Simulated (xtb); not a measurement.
I2Pb, singlet, from a rough starting geometry (GFN-xTB shapes and energies of metal compounds can be far from the true ones).

The xtb input:
```
$ xtb mol.xyz --gfn 2 --opt vtight --json

# file mol.xyz
3

Pb    -0.04484005     0.00179586     1.14139879
I      1.01426414    -1.83717825    -0.56164328
I     -1.07847974     1.87448116    -0.55481135
```

Problem. What is the computed HOMO-LUMO gap (xtb with GFN2-xTB)?

Solution. 2.92 eV

Problem. Estimate the total energy at the end of the optimisation that GFN2-xTB returns for this input.

Solution. -10.079957 Ha

Problem. What is the computed dipole moment (GFN2-xTB)?

Solution. 8.36 D
